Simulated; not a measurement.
Input:

Input:
```yaml
crystal:
  periodic: [false, false, false]
  atoms:
    - {symbol: C, position_ang: [0.09501344, -0.08067266, 1.26141555]}
    - {symbol: I, position_ang: [0.98121667, 1.55821321, -0.04635199]}
    - {symbol: I, position_ang: [-0.99197291, -1.54908046, -0.09644977]}
basis:
  gaussian:
    orbitals: def2-TZVPP
total_charge: -1
magnetization: {spin_polarized: true, initial_magnetization: 1}
correlation: {method: ccsd_t, electrons: outside_noble_gas}
```

### Question
Which total energy does the run end on?

### Answer
-631.62945 Eh (CCSD(T)/def2-TZVPP). The basis has 131 functions.
